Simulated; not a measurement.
Cn, configuration [Rn] 5f14 6d10 7s2 (a chosen configuration; the ground configuration is not known).

Method: Dirac Kohn-Sham, PBEsol, spin-unpolarised, spherical densities, point nucleus; computed with a radial shooting solver on a logarithmic mesh with Libxc functionals.

Energy parts (eV):
part                       energy
total                 -1292908.14
kinetic                1894011.18
electron-nucleus      -3628377.43
Hartree                 460384.98
exchange-correlation    -18926.87

Orbitals (lengths in bohr, moments of r in powers of bohr; r(90%) holds 90 % of the orbital's charge):
orbital,occ.,eigenvalue (eV),<r^2>,<1/r>,r(90%),<r>
1s1/2,2,-192902.1,0.0001386,192.5,0.0186,0.009720
2s1/2,2,-39201.46,0.001973,51.44,0.0647,0.03996
2p1/2,2,-37951.35,0.001281,50.98,0.0548,0.03115
2p3/2,4,-27049.03,0.002434,28.74,0.0728,0.04462
3s1/2,2,-10484.39,0.01310,17.85,0.158,0.1062
3p1/2,2,-9934.950,0.01151,17.64,0.151,0.09850
3p3/2,4,-7298.027,0.01751,11.71,0.184,0.1225
3d3/2,4,-6534.569,0.01281,11.61,0.163,0.1044
3d5/2,6,-6087.311,0.01432,10.75,0.171,0.1109
4s1/2,2,-2986.323,0.05906,7.540,0.328,0.2282
4p1/2,2,-2729.377,0.05760,7.385,0.326,0.2243
4p3/2,4,-1978.554,0.08183,5.372,0.387,0.2683
4d3/2,4,-1607.705,0.07766,5.206,0.383,0.2596
4d5/2,6,-1487.396,0.08450,4.898,0.399,0.2712
4f5/2,6,-1000.550,0.07238,4.685,0.381,0.2504
4f7/2,8,-965.1794,0.07538,4.570,0.388,0.2558
5s1/2,2,-769.8657,0.2286,3.466,0.636,0.4518
5p1/2,2,-657.6244,0.2385,3.335,0.653,0.4604
5p3/2,4,-442.6790,0.3357,2.556,0.774,0.5468
5d3/2,4,-287.5463,0.3793,2.353,0.834,0.5785
5d5/2,6,-257.3856,0.4136,2.225,0.871,0.6043
6s1/2,2,-136.2728,0.9554,1.530,1.30,0.9259
6p1/2,2,-96.6310,1.103,1.406,1.41,0.9926
5f5/2,6,-74.8553,0.5760,1.850,1.06,0.7035
5f7/2,8,-68.5451,0.6046,1.801,1.09,0.7206
6p3/2,4,-52.3928,1.705,1.068,1.76,1.233
6d3/2,4,-10.1183,3.244,0.7845,2.53,1.667
7s1/2,2,-9.5476,6.751,0.5288,3.59,2.437
6d5/2,6,-6.9432,3.942,0.7150,2.82,1.827
7p1/2,0,-2.6993,12.87,0.3902,5.13,3.303

The highest occupied level is 6d5/2 at -6.943 eV. Summed over all electrons, <r^2> = 78.33 bohr^2, which gives a Langevin (diamagnetic) susceptibility term of -62 x 10^-6 cm^3/mol. The density falls to 0.001 e/bohr^3 at r = 4.29 bohr.

Run on one thread of a shared host, so times are rough (Arm Neoverse V2): 0.24 s of CPU time, 0.24 s wall, 15 iterations on 2728 mesh points.
